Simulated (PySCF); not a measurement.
# `C#C[P@](=O)(O)CC`, C4H7O2P

Geometry:
```json
{"atom": "C1", "x (Å)": "1.959", "y (Å)": "1.972", "z (Å)": "0.353"}
{"atom": "C2", "x (Å)": "1.443", "y (Å)": "0.907", "z (Å)": "0.548"}
{"atom": "P3", "x (Å)": "0.698", "y (Å)": "-0.659", "z (Å)": "0.949"}
{"atom": "O4", "x (Å)": "1.201", "y (Å)": "-1.282", "z (Å)": "2.177"}
{"atom": "O5", "x (Å)": "1.007", "y (Å)": "-1.569", "z (Å)": "-0.345"}
{"atom": "C6", "x (Å)": "-1.100", "y (Å)": "-0.346", "z (Å)": "0.843"}
{"atom": "C7", "x (Å)": "-1.496", "y (Å)": "0.219", "z (Å)": "-0.510"}
{"atom": "H8", "x (Å)": "2.408", "y (Å)": "2.904", "z (Å)": "0.161"}
{"atom": "H9", "x (Å)": "1.605", "y (Å)": "-2.267", "z (Å)": "-0.071"}
{"atom": "H10", "x (Å)": "-1.358", "y (Å)": "0.339", "z (Å)": "1.653"}
{"atom": "H11", "x (Å)": "-1.593", "y (Å)": "-1.301", "z (Å)": "1.042"}
{"atom": "H12", "x (Å)": "-2.572", "y (Å)": "0.373", "z (Å)": "-0.560"}
{"atom": "H13", "x (Å)": "-1.202", "y (Å)": "-0.464", "z (Å)": "-1.302"}
{"atom": "H14", "x (Å)": "-1.000", "y (Å)": "1.172", "z (Å)": "-0.680"}
```

Method: GIAO PBE0/pcSseg-1 magnetisability, rotational g tensor and spin-rotation constants, non-relativistic, gas phase in PySCF. Geometry: GFN2-xTB.

Q: Give the nuclear spin-rotation constants along the inertial axes (H = +C I·J) beside the isotropic shieldings.

A: Rotational constants 2.3874, 2.1902, 1.5512 GHz. A star marks the isotopologue with that one atom substituted, in its own axes.
```tsv
atom	isotope	Caa (kHz)	Cbb (kHz)	Ccc (kHz)	mean (kHz)	σ (ppm)
P3	31P	4.162	3.167	2.563	3.297	304.8
H8	1H	-0.098	-0.118	-0.182	-0.133	29.5
H9	1H	-0.312	-0.005	-0.150	-0.156	29.2
H10	1H	-0.249	-0.245	0.027	-0.155	30.0
H11	1H	-0.038	-0.131	-0.191	-0.120	30.0
H12	1H	-0.049	-0.183	-0.150	-0.127	30.4
H13	1H	-0.243	-0.224	0.006	-0.154	30.5
H14	1H	-0.091	-0.090	-0.186	-0.122	30.4
C1	13C*	0.380	0.554	0.543	0.492	92.6
C2	13C*	0.345	0.475	0.559	0.460	103.8
O4	17O*	-0.516	-0.427	-0.229	-0.391	169.6
O5	17O*	-0.434	-0.296	-0.170	-0.300	222.2
C6	13C*	0.357	0.369	0.262	0.329	154.8
C7	13C*	0.312	0.276	0.190	0.259	178.2
```
For the geometry as given, no vibrational averaging.

Q: How do the rotational constants and the g tensor change when H8, H9, H10, H11, H12, H13, H14 are replaced by deuterium?

A: Constants 2.1180, 1.9003, 1.3579 GHz; g -0.0144, -0.0088, -0.0060, against -0.0168, -0.0088, -0.0069 before.

Time and hardware: the PySCF run behind this (14 atoms in its input) took 21 s of wall time on one thread of Arm Neoverse V2, with a peak memory of 0.76 GiB. The host was shared, so the time is rough.
